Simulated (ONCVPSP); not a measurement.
# Varying the ONCV potential for Th (Z = 90)

Base potential:

```json
{
 "Element": "Th",
 "Generator": "ONCVPSP 4.0.1",
 "Type": "optimised norm-conserving Vanderbilt (ONCV)",
 "Functional": "PBE",
 "Relativity": "scalar-relativistic",
 "Frozen core": "[Xe] 4f14 5d10",
 "Valence charge": "12",
 "Reference configuration": "6s2 6p6 6d2 7s2",
 "Partial waves": "6s+7s: rc 2.45 bohr, ncon 4, nbas 7, qcut 6.1 1/bohr, 3 projectors, debl 2.2 Ha; 6p: rc 3.20 bohr, ncon 3, nbas 7, qcut 5.3 1/bohr, 1 projector; 6d: rc 3.35 bohr, ncon 4, nbas 8, qcut 3.8 1/bohr, 3 projectors, debl 3.5 Ha; f scattering state at 0.2 Ha: rc 3.55 bohr, ncon 3, nbas 7, qcut 2.9 1/bohr, 2 projectors, debl 1.6 Ha",
 "Local potential": "polynomial inside 2.35 bohr (lpopt 2, dvloc0 1 Ha)",
 "Core correction": "Teter function, fcfact 4.5, rcfact 1.65"
}
```

In the f channel the program set the typed energies aside and used -0.140, 1.460 Ha.

All-electron outer shells of the reference configuration (PBE, scalar-relativistic, ld1.x):

| shell | level (eV) | outermost node (bohr) | outermost maximum (bohr) |
| --- | --- | --- | --- |
| 6s | -45.89 | 0.81 | 1.42 |
| 6p | -23.33 | 0.93 | 1.67 |
| 7s | -4.41 | 1.82 | 3.53 |
| 6d | -3.08 | 1.13 | 2.43 |

Cutoffs, loose and tight: the cutoffs (Ha) at which the residual kinetic energy of the hardest occupied pseudo-wave falls to 1 and 0.1 mHa per electron. They do not see the model core or the augmentation charge, which bear on the density cutoff. Test errors are all-electron minus pseudo excitation energies from the reference, over the configurations 6s2 6p6 6d2 7s1; 6s2 6p6 6d2 7s0; 6s2 6p6 6d1 7s0; 6s2 6p6 6d2 7s0 7p2. A dash means not determined; rows that change the core or the reference have their own tests.

For the base: The cutoffs count occupied waves only; projector 2 of the f channel, the hardest unoccupied one, needs 36 Ha at the loose tolerance.

A true bound ghost makes a file unfit for plane-wave use even where its test errors are small: the radial tests pick states by their node count and pass the ghost by.

| change | outcome | cutoff, loose | cutoff, tight | bound ghosts | GHOST(+) flags above zero | largest test error (meV) |
| --- | --- | --- | --- | --- | --- | --- |
| base | generated, projector energies reset by the program | 11 Ha | 13 Ha | s | none | +96 |
| local potential polynomial inside 2.35 bohr (lpopt 2, dvloc0 -2 Ha) | generated, projector energies reset by the program | 11 Ha | 13 Ha | none | s | +490 |
| local potential polynomial inside 2.35 bohr (lpopt 2, dvloc0 -1 Ha) | generated, projector energies reset by the program | 11 Ha | 13 Ha | none | s | +227 |
| local potential polynomial inside 2.35 bohr (lpopt 2, dvloc0 3.5 Ha) | generated, projector energies reset by the program | 11 Ha | 13 Ha | none | s | -88 |
| local potential polynomial inside 2.35 bohr (lpopt 2, dvloc0 6.5 Ha) | generated, projector energies reset by the program | 11 Ha | 13 Ha | none | s | -147 |

**Question.** What comes out with this change to the base: local potential polynomial inside 2.35 bohr (lpopt 2, dvloc0 9.5 Ha)?

**Answer.** outcome: generated, projector energies reset by the program; cutoff, loose: 11 Ha; cutoff, tight: 13 Ha; bound ghosts: none; GHOST(+) flags above zero: s; largest test error (meV): -208.

**Question.** What comes out with this change to the base: local potential polynomial inside 2.35 bohr (lpopt 2, dvloc0 5.5 Ha)?

**Answer.** outcome: generated, projector energies reset by the program; cutoff, loose: 11 Ha; cutoff, tight: 13 Ha; bound ghosts: none; GHOST(+) flags above zero: s; largest test error (meV): -121.

Reading the sweep of the dvloc0 (base included, trends over the rows without a ghost): The loose cutoff stays near 11 Ha. The median size of the test errors (rows with all tests solved) rises from 58.9 meV at -2 to 65.6 meV at 9.5 Ha, with one reversal. Bound ghosts are found at 1 Ha.

Cost: 7 timed runs behind this needed 6.7 to 7.1 s of wall time each (median 6.9 s), on one thread (processor not recorded).
